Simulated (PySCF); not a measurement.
## Spinor energies of Cf(2+) (californium, charge +2)

Start: [Rn] 5f10; 5f5/2 filled at m_j = -5/2, -3/2, -1/2, +1/2, +3/2, +5/2; 5f7/2 filled at m_j = +1/2, +3/2, +5/2, +7/2. Calculated with PySCF 2.14 in dyall-v2z (26s23p17d12f2g, 282 functions): generalised Hartree-Fock with the X2C-1e Hamiltonian and a Gaussian nucleus; one run each with spin-orbit coupling (SO) switched off, then screened by Boettger's factors.

| spinor shell | electrons | ε, spin-free (eV) | ε, screened SO (eV) | weight of nominal j (screened SO) | rms radius, screened SO (bohr) |
| --- | --- | --- | --- | --- | --- |
| 1s1/2 | 2 | -135865.8 | -135745.2 | 1.000 | 0.0138 |
| 2s1/2 | 2 | -26236.3 | -26197.4 | 1.000 | 0.0561 |
| 2p1/2 | 2 | -21363.5 | -25298.1 | 1.000 | 0.0467 |
| 2p3/2 | 4 | -21363.5 | -20035.7 | 1.000 | 0.0571 |
| 3s1/2 | 2 | -6859.5 | -6846.5 | 1.000 | 0.143 |
| 3p1/2 | 2 | -5512.8 | -6436.2 | 1.000 | 0.136 |
| 3p3/2 | 4 | -5512.8 | -5190.3 | 1.000 | 0.156 |
| 3d3/2 | 4 | -4415.4 | -4557.7 | 1.000 | 0.135 |
| 4s1/2 | 2 | -1869.2 | -1864.7 | 1.000 | 0.307 |
| 4p1/2 | 2 | -1424.2 | -1674.6 | 1.000 | 0.306 |
| 4p3/2 | 4 | -1424.2 | -1335.2 | 1.000 | 0.344 |
| 4d3/2 | 4 | -1000.1 | -1035.8 | 1.000 | 0.341 |
| 4d5/2 | 6 | -1000.1 | -973.19 | 1.000 | 0.352 |
| 4f5/2 | 6 | -569.03 | -576.83 | 0.999 | 0.337 |
| 4f7/2 | 8 | -569.03 | -559.23 | 0.999 | 0.342 |
| 5s1/2 | 2 | -452.27 | -450.85 | 1.000 | 0.629 |
| 5p1/2 | 2 | -308.50 | -372.04 | 1.000 | 0.652 |
| 5p3/2 | 4 | -308.50 | -285.42 | 1.000 | 0.733 |
| 5d3/2 | 4 | -159.60 | -169.21 | 0.982 | 0.816 |
| 5d5/2 | 6 | -159.60 | -152.14 | 0.988 | 0.842 |
| 6s1/2 | 2 | -80.999 | -80.818 | 1.000 | 1.41 |
| 6p1/2 | 2 | -44.368 | -55.759 | 0.996 | 1.56 |
| 6p3/2 | 4 | -44.368 | -40.545 | 0.998 | 1.84 |
| 5f5/2 | 6 | -25.877 | -26.693 | 0.794 | 1.26 |
| 5f7/2 | 4 | -25.877 | -24.103 | 0.761 | 1.31 |

Where does 3d5/2 lie, and what is the 3d spin-orbit splitting (screened SO)?

At -4312.7 eV, 245.03 eV above 3d3/2.

```json
{"quantity": "E (hartree)", "spin-free": "-32903.79158", "screened SO": "-33037.56758"}
{"quantity": "M_J", "spin-free": "8", "screened SO": "8"}
{"quantity": "⟨J²⟩", "spin-free": "72.012", "screened SO": "72.012"}
{"quantity": "⟨L²⟩", "spin-free": "42.005", "screened SO": "45.370"}
{"quantity": "⟨S²⟩", "spin-free": "6.007", "screened SO": "5.839"}
```

Each row is a mean over spinors that exchange with the open shell spreads, by up to 10.454 eV (5d5/2).

Rows whose weight is well below 1 are mixtures of j = l ± 1/2: exchange outweighs spin-orbit coupling there, and the label is only the starting occupation.

Breit and QED terms are absent; they matter most for the inner s and p1/2 levels.

Densities and radii are taken from the X2C orbitals without a picture-change correction, which distorts them close to the nucleus.

Without spin-orbit coupling the j labels of p, d and f shells carry no meaning; the spin-free column gives the mean over the occupied spinors of each nl shell.

Of two timed runs behind this, the shorter needed 40 s of wall time and the longer 2.4 min, on 8 threads of Intel Xeon Platinum 8488C. The hosts were shared, so the times are rough. Work shared with other runs, such as the integrals, isn't counted.
